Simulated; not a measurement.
Species: Se3+. Configuration: [Ar] 3d8 4s2 4p3 (not the ground configuration). All-electron calculation, scalar-relativistic Kohn-Sham, PBE, spin-polarised, spherical densities, finite nucleus; open shells are filled with parallel spins first; Fermi nuclear charge, rms radius 4.14 fm. Program: a radial shooting solver on a logarithmic mesh with Libxc functionals.

Normalised radial functions P(r) = r R(r), r in bohr:

```
   r/bohr * 3p down, o 3d up, + 4p down (the largest magnitude, 1.43, reaches the edge; | marks zero, & curves that meet)
 0.001921                             &
 0.002501                             &
  0.00323                             &
 0.004207                             &
 0.005477                             &
 0.007132                             &
 0.009213                             &*
    0.012                             &*
  0.01562                             o+*
  0.02034                             o+ *
  0.02628                             o+  *
  0.03421                             o +   *
  0.04455                             |o +    *
  0.05801                             |o  +      *
  0.07494                             | o  +       *
  0.09758                             |   o+         *
   0.1271                             |    + o      *
   0.1654                             |  +     * o
   0.2137                             &              o
   0.2783                  *      +   |                   o
   0.3624       *             +       |                       o
   0.4718  *                  +       |                        o
   0.6144    *                    +   |                     o
   0.7936           *                 |  +             o
    1.033                    *        |          &
    1.346                         *   |    o          +
    1.752                            *| o            +
    2.263                             *o         +
    2.947                             &     +
    3.838                             & +
    4.997                             &
```

3p down: eigenvalue -213.83 eV, 1 radial node at r = 0.214 bohr, <r> = 0.575 bohr, 90 % of the charge inside 0.875 bohr. 3d up: eigenvalue -117.21 eV, 0 radial nodes, <r> = 0.586 bohr, 90 % of the charge inside 0.954 bohr. 4p down (empty): eigenvalue -39.588 eV, 2 radial nodes at r = 0.207, 0.707 bohr, <r> = 1.74 bohr, 90 % of the charge inside 2.58 bohr.

The run behind this took 0.17 s of wall time on one thread (processor not recorded).
